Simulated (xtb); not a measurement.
C$_{2}$H$_{4}$N (SMILES C1C[N-]1), charge -1, singlet, geometry from GFN2-xTB.

Input for xtb:
```
$ xtb mol.xyz --gfn 1 --chrg -1 --etemp 3000 --json

# file mol.xyz
7

C      0.00053708    -0.29763305     0.73739135
N      0.02207973     0.89812000    -0.00210434
C     -0.01524667    -0.30069722    -0.73598944
H     -0.91663414    -0.64909318     1.27941084
H     -0.94380325    -0.65436763    -1.25676992
H      0.91065294    -0.69406156     1.25992935
H      0.88348383    -0.69933602    -1.27625141
```

Task: What partial charges in atom order does xtb 6.7.1 with GFN1-xTB give?

Result: C1 0.08, N2 -0.77, C3 0.08, H4 -0.10, H5 -0.10, H6 -0.10, H7 -0.10

Task: Estimate the HOMO-LUMO gap that GFN1-xTB returns for this input.

Result: 4.53 eV

Task: Estimate the total energy (a free energy at this electronic temperature) that GFN1-xTB returns for this input.

Result: -9.676007 Ha
